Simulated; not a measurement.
V(OEt)4 (C₈H₂₀O₄V). Charge 0, multiplicity 2. Geometry PBE-D4/def2-SVP, basis def2-TZVP.

```csv
run,HOMO (eV),LUMO (eV)
A,-6.32,-1.84
B,-4.54,-2.89
C,-3.63,-2.62
D,-4.24,-2.73
```

Single mean-field runs in def2-TZVP are fitted with def2-universal-jkfit. Another isomer (doublet) lies 0.05 eV lower at PBE0-D4/def2-TZVP; other spin states weren't run for this one.

HOMO and LUMO are taken over both spins.

Q: The runs used B97M-V, PBE, PBE0, r2SCAN. Estimate which is which.

A: A PBE0 (25 % exact exchange); B B97M-V (0 % exact exchange); C PBE (0 % exact exchange); D r2SCAN (0 % exact exchange). Exact exchange lowers occupied and raises empty levels; among semilocal functionals meta-GGAs tend to open the gap a little, and such runs are hard to tell apart. The gap grows from 1.01 eV (PBE) to 4.49 eV (PBE0).

Cost: 4 timed runs behind this (inputs of 33 atoms) took 4.6 to 9 s of wall time each, on one NVIDIA H100 GPU, with 2 threads of AMD EPYC 7R13. The hosts and some GPUs were shared, and the program was a development build.
